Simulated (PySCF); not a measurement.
Point-charge models of `[BH3-][P@+]1(C(C)(C)C)C=C1OC` against its computed dipole.

Coordinates (PBE0-D3(BJ)/def2-SVP, Å) and charges (e) from the PBE0/pcSseg-1 density (PySCF):

```csv
atom,x,y,z,Mulliken,IAO,Hirshfeld,ESP-fitted
B1,0.664,2.276,-1.103,-0.1792,-0.6844,-0.1636,-0.2527
P2,0.199,0.922,0.173,+0.4590,+0.9710,+0.3316,+0.3671
C3,-1.150,-0.287,-0.289,-0.7400,-0.1378,-0.0110,+0.5932
C4,-2.449,0.517,-0.396,-0.1765,-0.4116,-0.1144,-0.5425
C5,-1.281,-1.380,0.764,-0.1548,-0.4040,-0.1208,-0.6082
C6,-0.781,-0.883,-1.649,-0.1775,-0.4081,-0.1150,-0.5891
C7,0.442,1.010,1.947,-0.2554,-0.4061,-0.1017,-0.5030
C8,1.332,0.227,1.360,+0.1271,+0.0363,+0.0511,+0.3244
O9,2.402,-0.492,1.600,-0.4214,-0.2845,-0.0862,-0.2766
C10,3.017,-1.089,0.468,-0.0523,-0.2000,-0.0217,-0.1052
H11,1.099,1.648,-2.062,-0.0428,+0.0046,-0.0857,-0.0931
H12,-0.375,2.870,-1.355,-0.0303,+0.0085,-0.0830,-0.0729
H13,1.506,2.950,-0.531,-0.0225,+0.0158,-0.0853,-0.0617
H14,-3.271,-0.144,-0.713,+0.1218,+0.1378,+0.0433,+0.1331
H15,-2.730,0.961,0.573,+0.1196,+0.1368,+0.0396,+0.1320
H16,-2.362,1.330,-1.132,+0.1470,+0.1520,+0.0452,+0.1432
H17,-1.531,-0.967,1.753,+0.1295,+0.1405,+0.0350,+0.1329
H18,-0.351,-1.961,0.871,+0.1236,+0.1313,+0.0330,+0.1433
H19,-2.083,-2.078,0.474,+0.1237,+0.1396,+0.0431,+0.1529
H20,0.161,-1.453,-1.601,+0.1138,+0.1294,+0.0351,+0.1237
H21,-1.573,-1.574,-1.979,+0.1211,+0.1373,+0.0427,+0.1458
H22,-0.664,-0.103,-2.416,+0.1541,+0.1548,+0.0464,+0.1600
H23,0.148,1.468,2.889,+0.1119,+0.1779,+0.0757,+0.2484
H24,3.925,-1.586,0.831,+0.1380,+0.1692,+0.0624,+0.1333
H25,3.282,-0.328,-0.281,+0.1420,+0.1552,+0.0560,+0.0963
H26,2.349,-1.837,0.011,+0.1205,+0.1386,+0.0478,+0.0752
```

**Question.** Compute μ = Σ q r for each scheme (1 e·Å = 4.803 D) and compare with the dipole of the full density.

**Answer.** The full density gives (-0.56, -4.46, 1.75) D, 4.83 D in size; dipole vectors point from the negative to the positive end.

| scheme | μx | μy | μz | size (D) | share of the full size (%) | angle to the full dipole (°) |
| --- | --- | --- | --- | --- | --- | --- |
| Mulliken | -0.62 | -3.40 | -1.60 | 3.81 | 79 | 46 |
| IAO | -0.76 | -4.74 | 0.79 | 4.86 | 101 | 12 |
| Hirshfeld | 0.01 | -3.96 | 2.38 | 4.62 | 96 | 12 |
| ESP-fitted | -0.57 | -4.46 | 1.75 | 4.82 | 100 | 0 |

**Question.** Which set comes closest?

**Answer.** Length of the difference vector: ESP-fitted 0.01 D, Hirshfeld 0.99 D, IAO 1.01 D, Mulliken 3.51 D. Closest: ESP-fitted. ESP charges are fitted to the potential around the molecule, whose slowest-falling term is the dipole's. 

**Question.** What is left for the Hirshfeld atoms' own dipoles?

**Answer.** The shares of the density sum to the whole, so what Σ q r misses lies in dipoles about the nuclei. The atomic dipoles sum to (-0.56, -4.46, 1.75) − (0.01, -3.96, 2.38) = (-0.57, -0.50, -0.63) D, 0.99 D in size.

**Question.** With the origin at the mean of the coordinates, (-0.003, 0.001, -0.069) Å, which are the largest single terms, by size, of the Mulliken dipole along the direction of the full one?

**Answer.** B1 +2.20, P2 -1.74, O9 -1.58, H19 +1.40, H18 +1.30 D; all 26 atoms together +2.64 D. The single terms depend on the origin, their sum doesn't.

**Question.** Give the size of the full dipole in other units.

**Answer.** 4.83 D = 1.899 au = 1.005 e·Å = 16.10 × 10⁻³⁰ C·m.

One conformer (not necessarily the lowest) at the PBE0-D3(BJ)/def2-SVP geometry, without solvent, vibrations or thermal averaging.

The values belong to the conformer `[BH3-:1][P@+:2]1([C:3]([CH3:4])([CH3:5])[CH3:6])[CH:7]=[C:8]1[O:9][CH3:10]`: B1–P2–C3–C4 -66°, C7–C8–O9–C10 -176°.

The PBE0/pcSseg-1 NMR shielding run behind this (26 atoms in its input) took 2.2 min on one thread of Arm Neoverse N1, with a peak memory of 1.4 GiB. The host was shared with other jobs, which can slow a run.
